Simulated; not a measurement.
Relaxation path of C3H5Al (intended: SMILES [AlH2][C]1=CC1) (positions of Al1 and C4 exchanged). Calculation: PBE/def2-TZVP, restricted.

SMILES: [AlH2][C]1CC=1
```xyz
9

Al    -1.2300     0.6434     0.0283
C     -0.0258    -0.0684    -0.0034
C     -1.3054    -0.7522    -0.0408
C      1.9394    -0.1119    -0.0001
H      2.7666     1.2523     0.0695
H      2.7061    -1.5111    -0.0670
H     -1.8860    -1.6667    -0.0875
H     -1.4797     1.1553    -0.9237
H     -1.4852     1.0592     1.0246
```
Charge 0, spin multiplicity 1.

Energy above the end point at the optimiser's evaluations (trial steps that it rejected included):

```
evaluation | kcal/mol
        1 | ############################## 623.49
        3 | ######### 177.94
        4 | ##### 104.80
        6 | ### 67.87
        8 | ## 40.72
        9 | # 30.44
       11 | # 12.13
       12 |  5.85
       14 |  2.40
       16 |  1.33
       17 |  1.02
       19 |  0.56
       21 |  0.31
       22 |  0.16
       24 |  0.06
       25 |  0.02
       27 |  0.01
       29 |  0.00
       30 |  0.00
       32 |  0.00
```

Distances along the way (Å):

```
evaluation  Al1–C2  Al1–H5  Al1–H6  C3–C4
----------  ------  ------  ------  -----
1             1.40    4.04    4.49   3.31
7             2.01    3.58    4.22   2.59
13            2.80    4.30    4.54   2.63
19            2.77    4.39    4.47   2.63
25            2.82    4.50    4.52   2.62
32            2.82    4.52    4.52   2.62
```

Outcome: it rearranges, SMILES C=C=[CH][AlH2]; minimum (Cs). The intended structure (SMILES [AlH2][C]1=CC1) lies 20.6 kcal/mol higher at this level.
